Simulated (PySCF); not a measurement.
Si(Cl)2(GeH3)(OH) (Cl2GeH4OSi), SMILES O[Si](Cl)(Cl)[GeH3]. Heavy atoms are numbered as in [OH:1][Si:2]([Cl:3])([Cl:4])[GeH3:5]. Hydrogens are named by the atom that carries them.

Geometry optimised at ωB97X-D3(BJ)/def2-SVP. This is a generated structure with no PubChem entry under its InChIKey; it may be hypothetical. Other conformers were not sampled.

Computed with PBE/def2-TZVP (PySCF).

Atomic charges (e), one atom of each kind:

```csv
atom,Löwdin,Mulliken,meta-Löwdin
O1 (OH),-0.08,-0.46,-0.71
Si2,-0.71,0.50,0.92
Cl3,0.25,-0.20,-0.28
Ge5 (GeH3),0.24,-0.03,0.06
H on O1,0.18,0.32,0.36
H on Ge5,-0.04,0.02,-0.02
```
